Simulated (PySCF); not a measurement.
**Au(CO)Br: computed shieldings and shifts**

Au(CO)Br, CAuBrO, point group C∞v.

Bonds: Au1-C2 1.912 Å, Au1-Br4 2.374 Å, C2-O3 1.131 Å.

GIAO calculations in PySCF on the PBE0-D3(BJ)/def2-SVP structure: isolated species, scalar relativity only through the core potential, equivalent atoms averaged; basis pcSseg-1 (def2-TZVP on Au).

(1) Give the isotropic shieldings (ppm) with B3LYP, PBE0.

(2) And the chemical shifts, against references computed in the same way?

(3) Which part of the shielding of Br4 depends on the functional?

## Answers

(1) 
```tsv
atoms	environment	B3LYP	PBE0
Br4	bromine bonded to Au	2612	2684
O3	oxygen bonded to C	-13.3	-14.6
C2	carbon bonded to Au, O	18.1	20.6
HOMO–LUMO gap (eV)	–	4.85	5.32
```

(2) 
| atoms | nucleus, reference | B3LYP | PBE0 |
| --- | --- | --- | --- |
| Br4 | ⁷⁹Br, HBr | -67 | -99 |
| O3 | ¹⁷O, H2O | 347.3 | 349.1 |
| C2 | ¹³C, TMS | 161.2 | 163.8 |

(3) Diamagnetic: B3LYP 3124, PBE0 3124 ppm; paramagnetic: B3LYP -512, PBE0 -440 ppm. The diamagnetic part, set mainly by inner electrons, hardly moves; the paramagnetic part goes with low-lying magnetically allowed excitations and carries the spread.

Au is described by an effective core potential, so it has no shielding of its own here; spin–orbit effects on the atoms bonded to it, which can be large, are absent, and the values of these neighbours are rough. Relativistic effects, spin–orbit coupling among them, are left out; they matter for Br and for the light atoms bonded to it. Unscaled 17O shifts of doubly bonded oxygen tend to come out too high, by tens of ppm or more. Experimental scales use liquid or dissolved standards, which lie at an offset from isolated H2O (liquid H2O: subtract about 36 ppm).

Wall time of the runs with 4 atoms in the input: PBE0/pcSseg-1 Au:def2-TZVP NMR shielding, 9.2 s; B3LYP/pcSseg-1 Au:def2-TZVP NMR shielding, 9.3 s. They ran on one thread (processor not recorded). This isn't a like-for-like benchmark.
